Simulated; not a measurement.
Values are calculated unless marked as measured or tabulated.
The lawrencium anion Lr- inside a hard spherical wall (all orbitals vanish at R), configuration held at [Rn] 5f14 7s2 7p2 and not refilled when levels cross. Level of theory: scalar-relativistic Kohn-Sham, PBEsol, spin-unpolarised, spherical densities, point nucleus (a radial shooting solver on a logarithmic mesh with Libxc functionals). Eigenvalues in eV, with the zero of energy where the potential of the charges vanishes at infinity; a dash marks a level that is unbound or too diffuse for the functional's potential to be trusted. A positive occupied level is held by the wall or, in an anion where self-interaction has pushed it up, behind a barrier. The pressure on the wall is -dE/dV.

| R (bohr) | E (hartree) | kinetic (hartree) | e(6p) | e(5f) | e(7s) | e(6d, empty) | e(7p) | e(6f, empty) | pressure (GPa) |
|---|---|---|---|---|---|---|---|---|---|
| 15 | -37540.6066 | 47033.737 | -28.449 | -10.367 | -2.734 | 0.880 | 1.367 | 4.012 | 0.0185 |
| 8 | -37540.5153 | 47034.037 | -25.725 | -7.622 | -0.601 | 3.253 | 3.942 | 10.502 | 1.99 |
| 7 | -37540.4352 | 47034.332 | -24.420 | -6.291 | 0.409 | 4.397 | 5.455 | 13.204 | 5.44 |
| 6 | -37540.2592 | 47034.970 | -22.366 | -4.177 | 2.187 | 6.286 | 8.238 | 17.445 | 16.9 |
| 5 | -37539.8299 | 47036.462 | -19.080 | -0.722 | 5.736 | 9.627 | 13.927 | 24.673 | 62.8 |
| 4 | -37538.6034 | 47040.631 | -13.400 | 5.516 | 14.303 | 16.383 | 27.514 | 38.580 | 307 |
| 3.5 | -37537.1063 | 47045.772 | -8.496 | 11.073 | 23.797 | 22.893 | 41.939 | 51.134 | 797 |
| 3 | -37533.9371 | 47056.753 | -0.153 | 20.427 | 42.509 | 34.514 | 68.723 | 72.014 | 2420 |
| 2 | -37504.1819 | 47156.089 | 58.107 | 74.684 | 187.65 | 115.83 | 251.32 | 194.35 | 44200 |
| 1.5 | -37422.0277 | 47416.548 | 197.59 | 169.02 | 500.72 | 296.15 | 613.93 | 415.19 | 333000 |

Run times: 10 timed runs behind this took 0.24 to 0.28 s of wall time each (median 0.27 s), on one thread (processor not recorded).
